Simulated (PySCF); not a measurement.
diethyl ether (C₄H₁₀O), singlet, geometry from GFN2-xTB. Base run: SCAN/6-31G run with PySCF.

Geometry (Å):
```xyz
15

C      2.3110     0.4295    -0.1013
C      0.8068     0.6528    -0.1133
O      0.1801    -0.5177     0.3660
C     -1.2007    -0.3968     0.6094
C     -2.0544    -0.3005    -0.6547
H      2.6457     0.2146     0.9097
H      2.5609    -0.4175    -0.7339
H      2.8221     1.3151    -0.4686
H      0.5418     1.5068     0.5312
H      0.4727     0.8814    -1.1361
H     -1.3940     0.4758     1.2540
H     -1.4635    -1.3033     1.1614
H     -3.1057    -0.3614    -0.3871
H     -1.8123    -1.1201    -1.3266
H     -1.8842     0.6401    -1.1731
```
All else is at PySCF's defaults.
Base energy -233.47469 Eh.

Variants of this job, named by their change:

| change | ΔE vs base (µEh) | grid points | electrons on the grid |
|---|---|---|---|
| base | 0.0 | 168640 | 42.00005 |
| grids.radi_method = delley | 695 | 182752 | 42.00005 |
| grids.level = 4 | 1178 | 299776 | 42.00000 |
| grids.radi_method = mura_knowles | 323 | 161512 | 42.00005 |
| small_rho_cutoff = 0 | 0.0 | 168640 | 42.00005 |
| grids.level = 2 | 5214 | 109760 | 42.00003 |
| grids.atom_grid = (150, 974) | 853 | 1221784 | 42.00000 |
| grids.atom_grid = (30, 110) | 7526 | 36960 | 42.00102 |
| grids.atom_grid = (75, 302) | -3.3 | 218936 | 42.00005 |
| grids.atom_grid = (99, 590) | 1596 | 488664 | 42.00000 |
| grids.becke_scheme = stratmann | -0.1 | 168640 | 42.00005 |
